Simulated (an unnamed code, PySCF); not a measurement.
Stretching the B1–H2 bond in CH7BO (SMILES BC.O) (multiplicity 1 held, fragments rigid). Energies count from the point at 1.203 Å.
Geometry at that point (charge 0, multiplicity 1):
| atom | x (Å) | y (Å) | z (Å) |
|---|---|---|---|
| B | 0.6723 | -0.2446 | -0.2317 |
| H | 1.3179 | -0.9794 | 0.4684 |
| H | 1.3260 | 0.5245 | -0.8949 |
| C | -0.6425 | -0.8307 | -0.9008 |
| H | -1.2709 | -0.0731 | -1.3842 |
| H | -1.2691 | -1.3956 | -0.2049 |
| H | -0.3490 | -1.5258 | -1.6952 |
| O | 0.0480 | 0.8538 | 1.0272 |
| H | -0.4528 | 1.5601 | 0.5970 |
| H | 0.8072 | 1.2659 | 1.4600 |

Restricted levels (R-, RO-) in cc, def2 and unpolarised 6-31G sets keep to the state of the molecule at rest. Unrestricted levels (U-) break spin symmetry where that is lower. Left out are points that failed, MP2 points that dive below the minimum, coupled-cluster points behind a jump of the amplitudes or a sharp parting from full CI or MRCI, small-basis points behind a change of solution, and semi-empirical points at long bonds. Curves can end on different states.

Cores are frozen in the correlated methods. Rows in 6-31G* carry no dispersion term and start afresh at each structure (6-31G* with six Cartesian d functions).

Codes used: unnamed code; PySCF for 6-31G* rows.

Energies in kJ/mol.

| R (Å) | R-HF/6-31G* | R-PBE/cc-pVTZ | U-r2SCAN/cc-pVTZ | R-B3LYP/6-31G* | R-B3LYP/cc-pVTZ | R-MP2/cc-pVTZ |
|---|---|---|---|---|---|---|
| 0.962 | 102 | … | 96 | 101 | 94 | 96 |
| 1.083 | 20 | 21 | 20 | 21 | 18 | 19 |
| 1.203 | 0 | 0 | 0 | 0 | 0 | 0 |
| 1.323 | 14 | 10 | 12 | 12 | 13 | 14 |
| 1.443 | 46 | 37 | 40 | 41 | 42 | 44 |
| 1.624 | 109 | 90 | 97 | 99 | 98 | 105 |
| 1.804 | 178 | 148 | 157 | 161 | 159 | 170 |
| 2.105 | 287 | 237 | 251 | 258 | 252 | 273 |
| 2.406 | 385 | 312 | 326 | 339 | 330 | 360 |
| 2.767 | 485 | 381 | 375 | 418 | 404 | 445 |
| 3.248 | 594 | … | 408 | 495 | 475 | 529 |
| 3.849 | 699 | 495 | 427 | 559 | 531 | left out |

Complete the blanks.


- 0.962, R-PBE/cc-pVTZ: 100
- 3.248, R-PBE/cc-pVTZ: 446

Doubts at one or more of the structures used: a restricted determinant that unrestricted orbitals would lower (R-HF/6-31G*, R-PBE/cc-pVTZ, R-B3LYP/6-31G*, R-B3LYP/cc-pVTZ, R-MP2/cc-pVTZ); a spin-contaminated determinant (U-r2SCAN/cc-pVTZ).
